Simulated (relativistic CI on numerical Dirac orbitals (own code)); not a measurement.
**Fm³³⁺: sensitivity of the levels to the model**

Base calculation: Dirac-Coulomb-Breit CI, KLI orbitals optimised for each configuration, a model potential for QED, unscaled Slater integrals.

CI space (outside the closed core [Kr] 4d10): 4f¹⁴5s²5p⁵, 4f¹⁴5s5p⁶, 4f¹⁴5s²5p⁴5d, 4f¹⁴5s5p⁵5d, 4f¹⁴5s²5p⁴5f, 4f¹⁴5s²5p⁴5g, 4f¹⁴5s5p⁵5f, 4f¹³5s²5p⁶, 4f¹⁴5p⁶5d, 4f¹⁴5s²5p⁴6s, 4f¹⁴5s5p⁴5d², 4f¹⁴5s²5p³5d5f, 4f¹⁴5s5p⁵5g. Double excitations out of closed p, d and f shells are left out; levels of such configurations are missing from the list, as are those of other unlisted configurations, and high levels can miss mixing partners.

Variants: (1) P86 correlation estimate; (2) QED terms removed. Shifts of the energy above 4f¹⁴5s²5p⁵ ²P°3/2, in cm⁻¹, for the lowest level and the first level of each name with at least 55 % of one term (blank where a level changes its place among those of its configuration and J or its character, or is not in the variant):

```csv
Level,Base,Δ(1),Δ(2)
4f¹⁴5s²5p⁵ ²P°3/2,0,0,0
4f¹⁴5s²5p⁵ ²P°1/2,958828,+6,-39
4f¹⁴5s²5p⁴5d ²D3/2,1071293,+1595,+2103
4f¹⁴5s²5p⁴5d ⁴F9/2,1168271,+1597,+1759
4f¹⁴5s5p⁶ ²S1/2,1666111,+884,+7717
4f¹⁴5s²5p⁴5d ⁴D1/2,1918051,+1597,+2084
4f¹⁴5s²5p⁴5d ²G7/2,1976489,+1608,+2069
4f¹⁴5s²5p⁴5d ²G9/2,2140196,+1605,+1719
4f¹⁴5s²5p⁴5f ⁴D°1/2,2505533,+3108,+2645
4f¹⁴5s²5p⁴5f ²G°9/2,2540611,+3165,+2132
4f¹⁴5s²5p⁴5f ⁴G°11/2,2552825,+3191,+1915
4f¹⁴5s5p⁵5d ⁴P°1/2,2652435,+2197,+10551
4f¹⁴5s5p⁵5d ⁴P°3/2,2687873,+2233,+10239
4f¹⁴5s5p⁵5d ²P°1/2,2799846,+2239,+10177
4f¹⁴5s5p⁵5d ⁴F°9/2,2838851,+2239,+9894
4f¹⁴5s²5p⁴6s ⁴P5/2,2868829,+10127,-2954
4f¹⁴5s5p⁵5d ²D°5/2,2873938,+2198,+10220
4f¹⁴5s²5p⁴6s ²P3/2,2885795,+10123,-2950
4f¹⁴5s5p⁵5d ⁴D°7/2,2889724,+2215,+10067
4f¹⁴5s²5p⁴6s ²S1/2,2931319,+10125,-2952
4f¹⁴5s5p⁵5d ²F°7/2,2961284,+2212,+10105
```

At this charge energies of transitions that change n are usually good to better than 1 %, and those within a shell (Δn = 0) to a few per cent.

Ionisation energy from the two ground configurations alone: base 1145.02 eV; P86 correlation estimate 1146.8 eV. The NIST ASD value (theoretical) is 1150 eV.

LS names give the leading component of a level, which can be under half, so a name can repeat, a term be missing and a line seem to break the LS rules.

Time and hardware: 3 timed runs behind this took 1.8 to 2.2 s of wall time each, on one thread of Intel Xeon Platinum 8488C (Sapphire Rapids). The hosts were shared with other jobs, which can slow a run.
